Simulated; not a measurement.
Species: the fermium ion Fm2+. Configuration: [Rn] 5f12.

Method: scalar-relativistic Kohn-Sham, LDA (Slater exchange, VWN5 correlation), spin-polarised, spherical densities, point nucleus; open shells are filled with parallel spins first (spin-orbit coupling, left out, can overturn this in heavy ions); hard spherical wall at 8 bohr; computed with a radial shooting solver on a logarithmic mesh with Libxc functionals.

Energy parts (eV):
| part | energy |
|---|---|
| total | -944675.82 |
| kinetic | 1160609.01 |
| electron-nucleus | -2436682.51 |
| Hartree | 345931.23 |
| exchange-correlation | -14533.55 |

Orbitals (lengths in bohr, moments of r in powers of bohr; r(max) is where P^2 peaks):
orbital	occ.	eigenvalue (eV)	r(max)
1s down	1	-142904.6	0.006893
1s up	1	-142904.6	0.006893
2s up	1	-27624.59	0.04217
2s down	1	-27624.57	0.04217
2p up	3	-22153.89	0.03709
2p down	3	-22153.87	0.03709
3s up	1	-7164.261	0.1202
3s down	1	-7163.986	0.1202
3p up	3	-5676.631	0.1254
3p down	3	-5676.342	0.1254
3d up	5	-4561.004	0.1029
3d down	5	-4560.767	0.1029
4s up	1	-1919.609	0.2666
4s down	1	-1919.406	0.2666
4p up	3	-1436.136	0.2896
4p down	3	-1435.947	0.2896
4d up	5	-1011.464	0.2921
4d down	5	-1011.256	0.2921
4f up	7	-581.6456	0.2494
4f down	7	-581.3576	0.2494
5s up	1	-452.6574	0.5420
5s down	1	-451.8205	0.5418
5p up	3	-297.3231	0.6082
5p down	3	-296.2967	0.6079
5d up	5	-151.8435	0.6783
5d down	5	-150.6907	0.6779
6s up	1	-75.7617	1.137
6s down	1	-74.7859	1.138
6p up	3	-40.3025	1.393
6p down	3	-39.6209	1.397
5f up	7	-20.4624	0.8259
5f down	5	-19.3928	0.8260
7s up	0	-15.9359	2.823
7s down	0	-15.7910	2.839
6d up	0	-13.3681	2.094
6d down	0	-13.1136	2.118
7p up	0	-9.7163	3.721
7p down	0	-9.6289	3.744

The highest occupied level is 5f down at -19.393 eV. The density falls to 0.001 e/bohr^3 at r = 3.49 bohr. Spin moment in Bohr magnetons: 2.

The run behind this took 0.42 s of wall time on one thread (processor not recorded).
